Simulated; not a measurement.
A set of 12 reactions (ligand exchange), with CCSD(T)/CBS values in kJ/mol:

```
                                                                       reaction      ΔE
                `[BH2][GeH2][SiH2][SiH3]` + H–F → `[F][GeH2][SiH2][SiH3]` + BH₃   -41.0
                                                   `CNBCl` + H₂S → `CNBS` + HCl    25.3
                            `CO[SiH2]C[SiH3]` + HBr → `[SiH3]C[SiH2]Br` + CH₃OH    -5.6
                            `C[O][SnH2][Se]C` + HCl → `C[Se][SnH2][Cl]` + CH₃OH   -72.1
                               `C[CH2][Cd][OH]` + CH₃OH → `C[O][Cd][OH]` + `CC`   -17.2
                       `[AlH2][CH2][AlH2]` + HBr → `[AlH2][Br]` + `[CH3][AlH2]`  -142.7
                                  `BN(C)[SiH2]F` + `C=N` → `BN=C` + `CN[SiH2]F`    20.5
                     `C[NH][Al]([OH])[SH]` + NH₃ → `C[NH][Al]([NH2])[OH]` + H₂S    31.2
            `CB[SiH2][SiH2]Cl` + `CO[SiH2]N` → `CO[SiH2]N[SiH2]Cl` + `CB[SiH3]`   -63.0
`C[SiH](F)N[SiH](Cl)Cl` + `O[SiH](O)S` → `C[SiH](F)S[SiH](O)O` + `N[SiH](Cl)Cl`    -3.9
                   `C[Se][GaH][F]` + `O[SiH3]` → `[F][GaH][O][SiH3]` + `C[SeH]`    29.5
                      `FB(F)[Si](Cl)(Cl)Cl` + HCl → `FB(F)Cl` + `Cl[SiH](Cl)Cl`  -100.5
```

Program: an electronic-structure code. Geometries: PBE0-D4/def2-TZVP. ΔE: electronic, gas phase. CCSD(T)/CBS adds triple-zeta CCSD(T) − MP2 to the extrapolated MP2 energy (def2 sets, frozen cores). This one scheme is used for every species. DFT in def2-TZVPP. B3LYP here is the variant with VWN-RPA as its local correlation; programs differ in this. Elements past krypton have def2 core potentials. For Br, Cd, Ga, Ge, Se, Sn outer-core shells are correlated without core-valence functions, which leaves a few kJ/mol of doubt a bond. Scalar relativity is left out up to krypton. One conformer a species, not always the lowest.

(1) Give the mean, mean absolute and largest difference (level minus CCSD(T)/CBS, kJ/mol) for: r2SCAN-D4, PBE0-D4, B3LYP-D4, ωB97M-V, B2PLYP, r2SCAN, B3LYP, HF/def2-TZVPP, HF/def2-QZVPP, MP2/def2-QZVPP, SCS-MP2/def2-QZVPP, HF/CBS(def2), MP2/CBS(def2), CCSD/CBS(def2). (Best estimate.)

The largest T1 diagnostic in the set is 0.017, for `C[O][Cd][OH]` (customary mark 0.02).

CCSD(T)/CBS is a level of theory with its own doubt, and the functionals carry their triple-zeta basis error, so these figures describe this set and don't rank the functionals.

Results:

(1) The program gave:
| level | mean | mean absolute | largest |
| --- | --- | --- | --- |
| r2SCAN-D4 | -2.6 | 5.2 | -18.6 |
| PBE0-D4 | 0.0 | 6.4 | -15.1 |
| B3LYP-D4 | -2.5 | 4.6 | -15.8 |
| ωB97M-V | -2.6 | 3.4 | -14.4 |
| B2PLYP | -3.9 | 5.1 | -18.9 |
| r2SCAN | -3.2 | 5.6 | -19.4 |
| B3LYP | -5.0 | 6.8 | -22.4 |
| HF/def2-TZVPP | -10.8 | 15.3 | -45.1 |
| HF/def2-QZVPP | -11.5 | 16.4 | -47.8 |
| MP2/def2-QZVPP | -1.2 | 2.8 | 7.3 |
| SCS-MP2/def2-QZVPP | -3.1 | 4.6 | -16.0 |
| HF/CBS(def2) | -11.6 | 16.5 | -48.2 |
| MP2/CBS(def2) | -1.1 | 3.1 | 7.7 |
| CCSD/CBS(def2) | -1.3 | 2.0 | -3.8 |

Wall-clock times of runs on species here (2 to 15 atoms): PBE0-D4/def2-TZVPP single point (42 runs), 0.15 to 8 s each on 2 to 4 threads, plus one NVIDIA H100 GPU for 5 of the runs; r2SCAN-D4/def2-TZVPP single point (42 runs), 0.45 to 12 s each on 2 to 4 threads, plus one NVIDIA H100 GPU for 5 of the runs; wB97M-V/def2-TZVPP single point (42 runs), 0.55 to 25 s each on 2 to 4 threads, plus one NVIDIA H100 GPU for 5 of the runs; CCSD(T)/def2-QZVPP single point (13 runs), 0.75 s to 6.2 min each on 2 threads, plus one NVIDIA H100 GPU for 3 of the runs; MP2/def2-QZVPP single point (29 runs), 3.8 to 38 s each on 2 to 4 threads, plus one NVIDIA H100 GPU for 5 of the runs; PBE0-D4/def2-TZVP vibrational analysis (30 runs), 1.2 s to 10 min each on 2 to 4 threads, plus one NVIDIA H100 GPU for one of the runs. They ran on various AMD EPYC and Arm Neoverse processors (where recorded). Some hosts and some GPUs were shared, so the times are rough. The program was a development build.
